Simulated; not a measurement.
Li2+, configuration 2s1 (not the ground configuration).

All-electron calculation, scalar-relativistic Kohn-Sham, RPBE, spin-polarised, spherical densities, finite nucleus; open shells are filled with parallel spins first; Fermi nuclear charge, rms radius 2.444 fm. Program: a radial shooting solver on a logarithmic mesh with Libxc functionals.

Energy parts (eV):
| part | energy |
|---|---|
| total | -31.514 |
| kinetic | 31.378 |
| electron-nucleus | -61.988 |
| Hartree | 6.290 |
| exchange-correlation | -7.194 |

Orbitals (lengths in bohr, moments of r in powers of bohr; <r^-3> diverges for s and p1/2):
orbital	occ.	eigenvalue (eV)	<r>	<r^-3>	<1/r>
2s up	1	-27.1367	1.952	-	0.7593

The highest occupied level is 2s up at -27.137 eV. The density falls to 0.001 e/bohr^3 at r = 3.16 bohr. Spin moment in Bohr magnetons: 1.

Run on one thread of a shared host, so times are rough (Arm Neoverse N1): 0.07 s of CPU time, 0.07 s wall, 18 iterations on 2189 mesh points.
